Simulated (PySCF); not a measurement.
Correlation energy of Pd (palladium, neutral)

[Kr] 4d9 5s1, high-spin 3D determinant (an excited configuration). Computed with PySCF 2.14 in x2c-TZVPPall (8s6p6d2f1g, 79 functions), with scalar relativity by spin-free X2C-1e. Frozen: [Kr]; 10 electrons correlated.

```csv
level,correlation energy (mhartree)
CCSD,-300.35
(T),-11.18
CCSD(T),-311.53
```

Diagnostics: T1 = 0.015, D1 = 0.0645, largest double amplitude 0.027.

Problem. Is a single reference adequate?

Solution. Yes, within this model without spin-orbit coupling: T1 lies below 0.03 and no double amplitude reaches 0.07.
